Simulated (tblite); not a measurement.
Compound: C2H7FOSi3.
Atom-mapped SMILES: `[CH2:1]=[C:2]([F:3])[SiH:4]1[SiH2:5][O:6][SiH2:7]1` (hydrogens: H8, H9 on C1; H10 on Si4; H11, H12 on Si5; H13, H14 on Si7)

Structure used (GFN2-xTB), in Å, numbered top down from 1:
```
atom  x, y, z in Å
C1     2.9301    0.2755   -0.3309
C2     1.7319    0.1174    0.2050
F3     1.6464   -0.0411    1.5567
Si4    0.0426    0.0760   -0.6507
Si5   -1.5118   -1.5508    0.0409
O6    -2.4419   -0.2559    0.5121
Si7   -1.7388    1.2421    0.3521
H8     3.0247    0.4022   -1.3923
H9     3.8331    0.2832    0.2568
H10    0.3766    0.2623   -2.0774
H11   -1.2953   -2.3701    1.2302
H12   -2.3066   -2.2733   -0.9498
H13   -2.6561    2.0273   -0.4704
H14   -1.6356    1.8048    1.6956
```

Calculated harmonic vibrations of the isolated species, GFN2-xTB (tblite), most abundant isotopes, no scaling. This tight-binding method is rough: wavenumbers can miss measured ones by several per cent, in bad cases by 10 to 20. Modes of hydrogen on silicon can be 10 to 20 % off. One conformer, not necessarily the lowest.

Harmonic wavenumbers (cm⁻¹): 37.1, 60.8, 76.1, 134.9, 238.6, 303.7, 328.6, 337.3, 362.3, 392.8, 397.8, 410.7, 445.1, 568.6, 583.6, 609.0, 615.0, 625.2, 684.1, 721.8, 748.2, 777.1, 799.8, 840.5, 875.8, 915.9, 1148.1, 1370.5, 1659.8, 2110.9, 2235.9, 2243.6, 2255.9, 2261.7, 3101.9, 3162.8.

A = 2486, B = 936.9, C = 848.8 MHz; mass 149.979 u (most abundant isotopes); point group Cs, symmetry number 1.

Question: Zero-point energy?

Answer: Half the sum of the wavenumbers: 17221 cm⁻¹ = 206.01 kJ/mol.

Question: Give the ideal-gas entropy at 500 K and 1 bar in the rigid-rotor, harmonic-oscillator model (classical rotation).

Answer: Translation 182.09, rotation 129.78, vibration 215.51: S = 527.4 J/(mol K).

Question: And Cp and H(500 K) − H(0)?

Answer: Cp = 222.00 J/(mol K), of which vibrations give 188.74 (their classical limit is 36 R = 299.3); H(500 K) − H(0) = 70.67 kJ/mol without the zero-point energy, 54.04 from vibrations.

Question: How do the functions run with temperature in this model?

Answer: 
| T (K) | S (J/(mol K)) | Cp (J/(mol K)) | H − H(0) (kJ/mol) | G − H(0) (kJ/mol) | ln q(vib) |
| --- | --- | --- | --- | --- | --- |
| 100 | 297.2 | 76.6 | 5.50 | -24.22 | 2.06 |
| 200 | 366.1 | 128.3 | 15.74 | -57.49 | 4.73 |
| 300 | 426.7 | 170.9 | 30.82 | -97.19 | 7.50 |
| 800 | 641.5 | 262.4 | 143.96 | -369.21 | 20.12 |
| 1000 | 701.9 | 279.1 | 198.21 | -503.71 | 24.30 |

q(vib) and H(0) count from the zero-point level.

Question: Which modes carry the vibrational entropy at 500 K?

Answer: 37.1 cm⁻¹: 26.92; 60.8 cm⁻¹: 22.82; 76.1 cm⁻¹: 20.96; 134.9 cm⁻¹: 16.23; 238.6 cm⁻¹: 11.60; 303.7 cm⁻¹: 9.69 J/(mol K); the other 30 give 107.28 together.

Question: What must be added to the electronic energy to get the Gibbs energy at 500 K and 1 bar?

Answer: ZPE + [H(500 K) − H(0)] − T·S = 206.01 + 70.67 − 263.69 = 12.99 kJ/mol.

Hindered rotation and anharmonicity are outside this model. Other conformers, if any are populated, would add a mixing term that is left out.

Cost: the GFN2-xTB harmonic vibrations run behind this (14 atoms in its input) took 0.59 s on one thread of Arm Neoverse V1. The host was shared with other jobs, which can slow a run.
